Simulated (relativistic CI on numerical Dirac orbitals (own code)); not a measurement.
# Level scheme of Rn40+

These numbers are calculated, not measured: Dirac-Coulomb-Breit CI, separate exchange-only KLI orbitals for each configuration, model QED (radiative potential, 1s self-energy scaled to tabulated hydrogen-like ionisation energies), unscaled Slater integrals (own radial code, finite nucleus).

CI space (outside the closed core [Ar] 3d10): 4s2 4p6 4d10, 4s2 4p6 4d9 4f, 4s2 4p5 4d10 4f, 4s 4p6 4d10 4f, 4s2 4p6 4d9 5s, 4s2 4p6 4d9 5p, 4s2 4p6 4d9 5d, 4s2 4p5 4d10 5s, 4s2 4p6 4d9 5f, 4s2 4p5 4d10 5p, 4s2 4p6 4d9 5g, 4s2 4p6 4d9 6s, 4s2 4p5 4d10 5d, 4s 4p6 4d10 5s, 4s2 4p6 4d9 6p, 4s2 4p6 4d9 6d, 4s2 4p5 4d10 5f, 4p6 4d10 4f2, 4p6 4d9 4f3, 4p5 4d10 4f3, 4p6 4d9 4f2 5s, 4p6 4d9 4f2 5p, 4p6 4d9 4f2 5d. Double excitations out of closed p, d and f shells are left out; levels of such configurations are missing from the list, as are those of other unlisted configurations, and high levels can miss mixing partners. These lack a partner that the ground configuration has and come out too high: 4s2 4p5 4d10 5s, 4s2 4p6 4d9 5f, 4s2 4p5 4d10 5p, 4s2 4p6 4d9 5g, 4s2 4p6 4d9 6s.

| No. | Configuration | Term | J | E (eV) | % | Landé g | Lifetime (s) | jj configuration (%) |
| --- | --- | --- | --- | --- | --- | --- | --- | --- |
| 1 | 4s2 4p6 4d10 | 1S | 0 | 0.000 | 100 |  |  | closed (100) |
| 2 | 4s2 4p6 4d9 4f | 3P° | 0 | 249.131 | 100 |  |  | 4d5/2^5 4f5/2 (100) |
| 3 | 4s2 4p6 4d9 4f | 3P° | 1 | 252.792 | 79 | 1.280 | 3.19e-08 | 4d5/2^5 4f5/2 (90) |
| 4 | 4s2 4p6 4d9 4f | 3H° | 5 | 258.034 | 57 | 1.020 |  | 4d5/2^5 4f5/2 (100) |
| 5 | 4s2 4p6 4d9 4f | 3D° | 2 | 258.652 | 52 | 1.149 | 8.73e-05 | 4d5/2^5 4f5/2 (92) |
| 6 | 4s2 4p6 4d9 4f | 3F° | 3 | 262.290 | 58 | 1.079 | 3.43e-03 | 4d5/2^5 4f5/2 (95) |
| 7 | 4s2 4p6 4d9 4f | 3G° | 4 | 263.195 | 48 | 1.022 | 2.49e-03 | 4d5/2^5 4f5/2 (99) |
| 8 | 4s2 4p6 4d9 4f | 3H° | 6 | 265.831 | 100 | 1.162 | 3.17e-04 | 4d5/2^5 4f7/2 (100) |
| 9 | 4s2 4p6 4d9 4f | 1D° | 2 | 267.165 | 51 | 1.071 | 7.13e-06 | 4d5/2^5 4f7/2 (90) |
| 10 | 4s2 4p6 4d9 4f | 3F° | 4 | 272.091 | 65 | 1.150 | 1.49e-04 | 4d5/2^5 4f7/2 (99) |
| 11 | 4s2 4p6 4d9 4f | 3G° | 5 | 274.328 | 80 | 1.156 | 1.02e-04 | 4d5/2^5 4f7/2 (100) |
| 12 | 4s2 4p6 4d9 4f | 3D° | 3 | 275.369 | 45 | 1.113 | 5.16e-05 | 4d5/2^5 4f7/2 (94) |
| 13 | 4s2 4p6 4d9 4f | 3D° | 1 | 280.284 | 75 | 0.724 | 4.17e-12 | 4d5/2^5 4f7/2 (54) |
| 14 | 4s2 4p6 4d9 4f | 3H° | 4 | 294.500 | 79 | 0.838 | 2.53e-06 | 4d3/2^3 4d5/2^6 4f5/2 (98) |
| 15 | 4s2 4p6 4d9 4f | 1D° | 2 | 296.819 | 46 | 0.924 | 2.33e-06 | 4d3/2^3 4d5/2^6 4f5/2 (91) |
| 16 | 4s2 4p6 4d9 4f | 3D° | 2 | 303.080 | 48 | 1.170 | 2.68e-06 | 4d3/2^3 4d5/2^6 4f7/2 (90) |
| 17 | 4s2 4p6 4d9 4f | 3G° | 3 | 303.468 | 71 | 0.822 | 2.17e-06 | 4d3/2^3 4d5/2^6 4f5/2 (96) |
| 18 | 4s2 4p6 4d9 4f | 1H° | 5 | 306.582 | 42 | 1.041 | 2.08e-06 | 4d3/2^3 4d5/2^6 4f7/2 (99) |
| 19 | 4s2 4p6 4d9 4f | 3F° | 3 | 310.349 | 36 | 1.131 | 2.14e-06 | 4d3/2^3 4d5/2^6 4f7/2 (96) |
| 20 | 4s2 4p6 4d9 4f | 3G° | 4 | 311.411 | 48 | 1.067 | 2.21e-06 | 4d3/2^3 4d5/2^6 4f7/2 (99) |
| 21 | 4s2 4p6 4d9 4f | 1P° | 1 | 344.828 | 95 | 0.981 | 1.22e-13 | 4d3/2^3 4d5/2^6 4f5/2 (62) |
| 22 | 4s2 4p5 4d10 4f | 3D | 1 | 525.128 | 100 | 0.494 | 6.20e-13 | 4p3/2^3 4f5/2 (100) |
| 23 | 4s2 4p5 4d10 4f | 3D | 2 | 530.722 | 69 | 1.005 | 6.06e-13 | 4p3/2^3 4f5/2 (85) |
| 24 | 4s2 4p5 4d10 4f | 3G | 4 | 531.350 | 56 | 1.033 | 5.88e-13 | 4p3/2^3 4f5/2 (100) |
| 25 | 4s2 4p5 4d10 4f | 3F | 3 | 535.141 | 54 | 1.009 | 5.87e-13 | 4p3/2^3 4f5/2 (98) |
| 26 | 4s2 4p5 4d10 4f | 3G | 5 | 538.767 | 100 | 1.195 | 5.94e-13 | 4p3/2^3 4f7/2 (100) |
| 27 | 4s2 4p5 4d10 4f | 1F | 3 | 542.717 | 48 | 1.123 | 6.03e-13 | 4p3/2^3 4f7/2 (98) |
| 28 | 4s2 4p5 4d10 4f | 3F | 4 | 547.021 | 69 | 1.171 | 5.80e-13 | 4p3/2^3 4f7/2 (100) |
| 29 | 4s2 4p5 4d10 4f | 1D | 2 | 549.897 | 64 | 0.934 | 6.19e-13 | 4p3/2^3 4f7/2 (85) |
| 30 | 4s2 4p6 4d9 5s | 3D | 3 | 611.731 | 100 | 1.328 | 1.52e-08 | 4d5/2^5 5s (100) |
| 31 | 4s2 4p6 4d9 5s | 1D | 2 | 613.098 | 57 | 1.066 | 8.48e-10 | 4d5/2^5 5s (100) |
| 32 | 4s2 4p6 4d9 5s | 3D | 1 | 649.597 | 100 | 0.492 | 1.59e-08 | 4d3/2^3 4d5/2^6 5s (100) |
| 33 | 4s2 4p6 4d9 5s | 3D | 2 | 650.567 | 57 | 1.089 | 1.05e-09 | 4d3/2^3 4d5/2^6 5s (100) |
| 34 | 4s2 4p6 4d9 5p | 3P° | 2 | 675.347 | 52 | 1.302 | 3.22e-11 | 4d5/2^5 5p1/2 (100) |
| 35 | 4s2 4p6 4d9 5p | 3F° | 3 | 676.338 | 46 | 1.102 | 3.08e-11 | 4d5/2^5 5p1/2 (100) |
| 36 | 4s2 4p6 4d9 5p | 3F° | 2 | 713.473 | 77 | 0.754 | 3.10e-11 | 4d3/2^3 4d5/2^6 5p1/2 (100) |
| 37 | 4s2 4p6 4d9 5p | 3D° | 1 | 715.719 | 49 | 0.852 | 3.16e-13 | 4d3/2^3 4d5/2^6 5p1/2 (100) |
| 38 | 4s2 4p5 4d10 4f | 3G | 3 | 718.283 | 71 | 0.824 | 1.68e-13 | 4p1/2 4p3/2^4 4f5/2 (100) |
| 39 | 4s2 4p5 4d10 4f | 3F | 2 | 726.028 | 44 | 0.880 | 1.71e-13 | 4p1/2 4p3/2^4 4f5/2 (100) |
| 40 | 4s2 4p5 4d10 4f | 3D | 3 | 728.670 | 51 | 1.189 | 1.72e-13 | 4p1/2 4p3/2^4 4f7/2 (100) |
| 41 | 4s2 4p5 4d10 4f | 3G | 4 | 730.866 | 40 | 1.080 | 1.67e-13 | 4p1/2 4p3/2^4 4f7/2 (100) |
| 42 | 4s2 4p6 4d9 5p | 3F° | 4 | 747.770 | 100 | 1.246 | 3.12e-12 | 4d5/2^5 5p3/2 (100) |
| 43 | 4s2 4p6 4d9 5p | 1D° | 2 | 749.089 | 50 | 1.195 | 3.20e-12 | 4d5/2^5 5p3/2 (99) |
| 44 | 4s2 4p6 4d9 5p | 1P° | 1 | 749.328 | 60 | 1.133 | 2.07e-13 | 4d5/2^5 5p3/2 (99) |
| 45 | 4s2 4p6 4d9 5p | 3D° | 3 | 751.493 | 72 | 1.236 | 2.90e-12 | 4d5/2^5 5p3/2 (100) |
| 46 | 4s2 4p6 4d9 5p | 3P° | 0 | 783.100 | 100 |  | 3.37e-12 | 4d3/2^3 4d5/2^6 5p3/2 (100) |
| 47 | 4s2 4p6 4d9 5p | 3D° | 1 | 786.544 | 46 | 0.995 | 1.26e-12 | 4d3/2^3 4d5/2^6 5p3/2 (99) |
| 48 | 4s2 4p6 4d9 5p | 3F° | 3 | 786.729 | 52 | 1.064 | 3.08e-12 | 4d3/2^3 4d5/2^6 5p3/2 (100) |
| 49 | 4s2 4p6 4d9 5p | 3D° | 2 | 788.741 | 54 | 1.060 | 2.95e-12 | 4d3/2^3 4d5/2^6 5p3/2 (100) |
| 50 | 4s2 4p6 4d9 5d | 3S | 1 | 844.602 | 46 | 1.637 | 6.05e-13 | 4d5/2^5 5d3/2 (96) |
| 51 | 4s2 4p6 4d9 5d | 3G | 4 | 848.466 | 52 | 1.039 | 5.67e-13 | 4d5/2^5 5d3/2 (100) |
| 52 | 4s2 4p6 4d9 5d | 3D | 2 | 849.189 | 50 | 1.198 | 5.65e-13 | 4d5/2^5 5d3/2 (99) |
| 53 | 4s2 4p6 4d9 5d | 3F | 3 | 850.957 | 48 | 1.088 | 5.50e-13 | 4d5/2^5 5d3/2 (100) |
| 54 | 4s2 4p6 4d9 5d | 1P | 1 | 861.227 | 55 | 1.120 | 8.65e-13 | 4d5/2^5 5d5/2 (96) |
| 55 | 4s2 4p6 4d9 5d | 3G | 5 | 862.507 | 100 | 1.196 | 8.12e-13 | 4d5/2^5 5d5/2 (100) |
| 56 | 4s 4p6 4d10 4f | 3F° | 2 | 863.794 | 100 | 0.661 | 3.13e-13 | 4s 4f5/2 (100) |
| 57 | 4s2 4p6 4d9 5d | 3D | 3 | 864.948 | 60 | 1.186 | 7.90e-13 | 4d5/2^5 5d5/2 (99) |
| 58 | 4s2 4p6 4d9 5d | 1D | 2 | 865.239 | 48 | 1.177 | 7.74e-13 | 4d5/2^5 5d5/2 (99) |
| 59 | 4s 4p6 4d10 4f | 3F° | 3 | 865.786 | 82 | 1.063 | 3.11e-13 | 4s 4f5/2 (92) |
| 60 | 4s2 4p6 4d9 5d | 3F | 4 | 866.225 | 81 | 1.199 | 7.80e-13 | 4d5/2^5 5d5/2 (100) |
| 61 | 4s2 4p6 4d9 5d | 3P | 0 | 872.787 | 88 |  | 7.03e-13 | 4d5/2^5 5d5/2 (73) |
| 62 | 4s 4p6 4d10 4f | 3F° | 4 | 874.036 | 100 | 1.245 | 3.12e-13 | 4s 4f7/2 (100) |
| 63 | 4s 4p6 4d10 4f | 1F° | 3 | 879.263 | 82 | 1.010 | 3.13e-13 | 4s 4f7/2 (92) |
| 64 | 4s2 4p5 4d10 5s | 3P° | 2 | 884.537 | 99 | 1.495 | 5.28e-13 | 4p3/2^3 5s (99) |
| 65 | 4s2 4p6 4d9 5d | 3D | 1 | 885.847 | 50 | 0.834 | 5.91e-13 | 4d3/2^3 4d5/2^6 5d3/2 (98) |
| 66 | 4s2 4p6 4d9 5d | 3G | 3 | 886.182 | 82 | 0.793 | 5.76e-13 | 4d3/2^3 4d5/2^6 5d3/2 (99) |
| 67 | 4s2 4p5 4d10 5s | 1P° | 1 | 886.597 | 66 | 1.164 | 1.26e-13 | 4p3/2^3 5s (99) |
| 68 | 4s2 4p6 4d9 5d | 3F | 2 | 889.550 | 65 | 0.798 | 5.52e-13 | 4d3/2^3 4d5/2^6 5d3/2 (100) |
| 69 | 4s2 4p6 4d9 5d | 3P | 1 | 899.238 | 53 | 1.392 | 7.81e-13 | 4d3/2^3 4d5/2^6 5d5/2 (98) |
| 70 | 4s2 4p6 4d9 5d | 3G | 4 | 901.458 | 48 | 1.049 | 8.26e-13 | 4d3/2^3 4d5/2^6 5d5/2 (100) |

Energies count from the lowest computed level; ° marks odd parity; lifetimes are radiative, by E1, M1, E2, M2, E3 decay to levels of this space only; some are left blank where a channel outside the calculation adds to the decay or the decay crosses a small, uncertain gap. Filled j subshells are mostly left out of the jj labels.

The mean weight of the leading LS term, summed over parents, in these 70 levels is 67 %, and that of the leading jj configuration (from the same eigenvectors) 96 %, so jj coupling describes them better and the LS labels are nominal.

At this charge energies of transitions that change n are usually good to better than 1 %, and those within a shell (Δn = 0) to a few per cent.

LS names give the leading component of a level, which can be under half, so a name can repeat, a term be missing and a line seem to break the LS rules.

The run behind this took 4 s of wall time on one thread of Arm Neoverse V1. The host was shared with other jobs.
